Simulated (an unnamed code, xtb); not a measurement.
One start relaxed at several levels (xtb for GFN2-xTB, else the unnamed code in def2-TZVP; the unnamed code runs restricted): [B3H4O3]+ (intended: SMILES B1OB[OH+]BO1), positions of B1 and O6 exchanged.

```xyz
10

B     -1.4298     0.3125     0.0247
O      0.1662    -1.1506     0.8868
B      1.1591    -0.5827     0.2521
O      0.8168     0.5436    -0.5872
B     -0.5607     0.9797    -0.6911
O     -1.1457    -0.7576     0.8333
H     -1.9753    -1.3144     1.4284
H      2.2725    -0.9194     0.3154
H      1.5129     1.0224    -1.0603
H     -0.8159     1.8667    -1.4022
```
Charge +1, spin multiplicity 1.

Bonds are judged by distance (1.2 times the sum of covalent radii, 1.32 for bridging hydrogen, 1.5 where pieces are held stiffly; atoms across a flat four-ring of two O, N, S or halogen bridges, and doubly bridged s-block atoms, are not joined).

```csv
level,first stationary point,lowering from it (kcal/mol),final structure,point group,B–B bonds (Å),B–O bonds (Å),B–H bonds (Å),lowest mode (cm⁻¹),"rough cost (core-s, shared machine)"
GFN2-xTB,minimum,0.0,B=[O+]B(O)BO,Cs,1.729,1.194 to 1.466,1.147 to 1.176,47,-
PBE,minimum,0.0,OB1B[OH+]BO1,Cs,1.719,1.326 to 1.528,1.185 to 1.187,154,400
PBE0,minimum,0.0,OB1B[OH+]BO1,Cs,1.719,1.314 to 1.506,1.179 to 1.181,158,700
```

GFN2-xTB: Another start of this set ends 58.7 kcal/mol lower at this level (the intended structure, SMILES B1OB[OH+]BO1; C2v).
PBE: Another start of this set ends 33.5 kcal/mol lower at this level (the intended structure, SMILES B1OB[OH+]BO1; C2v).
PBE0: Another start of this set ends 35.6 kcal/mol lower at this level (the intended structure, SMILES B1OB[OH+]BO1; C2v).
